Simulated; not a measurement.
Reactions of BrHMg, SMILES `[MgH][Br]`.

Gas-phase electronic energies from the program, PBE0-D4/def2-TZVP geometries. CCSD(T)/CBS adds triple-zeta CCSD(T) − MP2 to the extrapolated MP2 energy (def2 sets, frozen cores). This one scheme is used for every species. Functionals use def2-TZVPP. B3LYP here is the variant with VWN-RPA as its local correlation; programs differ in this. No spin–orbit coupling; open shells (•) take unrestricted orbitals. For Br, Mg outer-core shells are correlated without core-valence functions, which leaves a few kJ/mol of doubt a bond. Scalar relativity is left out up to krypton.

```tsv
reaction	CCSD(T)/def2-SVP (kcal/mol)	PBE0-D4 (kcal/mol)	B3LYP-D4 (kcal/mol)	B97M-V (kcal/mol)	CCSD(T)/CBS(def2) (kcal/mol)
`[MgH][Br]` + H₂ → `[MgH2]` + HBr	45.5	45.8	45.5	40.9	47.4
`[MgH][Br]` + `F[C](F)F`• → `[Mg][Br]`• + `FC(F)F`	-41.1	-41.6	-39.9	-36.1	-40.0
`[MgH][Br]` + `[CH3]`• → `[Mg][Br]`• + CH₄	-41.0	-43.0	-40.9	-36.5	-38.4
`[MgH][Br]` + H₂S → `[MgH][SH]` + HBr	19.6	18.7	18.9	18.2	19.0
`[MgH][Br]` + H–F → `[F][MgH]` + HBr	3.9	8.7	5.9	5.9	7.3
```

Largest T1 diagnostic: 0.014, for `F[C](F)F`•.

Wall-clock times of runs on species here (2 to 5 atoms): CCSD(T)/def2-SVP single point (13 runs), 0.1 to 1.6 s each; PBE0-D4/def2-TZVP vibrational analysis (13 runs), 0.15 to 20 s each. They ran on 2 to 4 threads of AMD EPYC 7R13 or Arm Neoverse V2 (where recorded). Some hosts were shared, and the program was a development build.
